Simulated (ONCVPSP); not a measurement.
neptunium: ONCV pseudisation with PBE, scalar-relativistic reference atom.

* Element: Np (Z = 93)
* Generator: ONCVPSP 4.0.1
* Type: optimised norm-conserving Vanderbilt (ONCV)
* Functional: PBE
* Relativity: scalar-relativistic
* Frozen core: [Xe] 4f14 5d10
* Valence charge: 15
* Reference configuration: 5f3.5 6s2 6p6 6d1.5 7s2
* Partial waves: 6s+7s: rc 2.40 bohr, ncon 3, nbas 6, qcut 5.5 1/bohr, 2 projectors; 6p: rc 2.28 bohr, ncon 4, nbas 9, qcut 4.2 1/bohr, 1 projector; 6d: rc 3.20 bohr, ncon 4, nbas 7, qcut 3.3 1/bohr, 2 projectors, debl 0.6 Ha; 5f: rc 1.46 bohr, ncon 4, nbas 7, qcut 9.3 1/bohr, 1 projector
* Local potential: polynomial inside 1.28 bohr (lpopt 5, dvloc0 3 Ha)
* Core correction: polynomial model core, fcfact 0.75

Poles of the logarithmic derivatives, all-electron (AE) and pseudo (PS). Narrow ghost or core levels that the grid stepped over were put in at their known energies. s: poles at -1.7, 2.9 (AE) and -2.4, -1.7, 2.9 (PS) Ha. p: poles at -0.4 (AE) and -0.7, -0.2, 4.9 (PS) Ha. d: poles at 0.2, 2.7 (AE) and 0.2, 2.7, 4.5 (PS) Ha. f: poles at 1.2 (AE) and 1.3 (PS) Ha. Test radii: s 2.43, p 2.32, d 3.24, f 1.48 bohr.

- Cutoffs needed: 43 Ha and 88 Ha (the cutoffs (Ha) at which the residual kinetic energy of the hardest occupied pseudo-wave falls to 1 and 0.1 mHa per electron)
- Ghost test: ghosts flagged at negative energy: s at -65.8 eV, p at -16.7 eV; no localised positive-energy state flagged; a true bound ghost makes a file unfit for plane-wave use
- Configuration tests: 1 of 4 tests not solved or not reliable
- rms error of d²Exc/dni dnj: 5.39 mHa without and 1.09 mHa with the model core

Timing: the ONCVPSP run behind this took 6.8 s on one thread (processor not recorded).
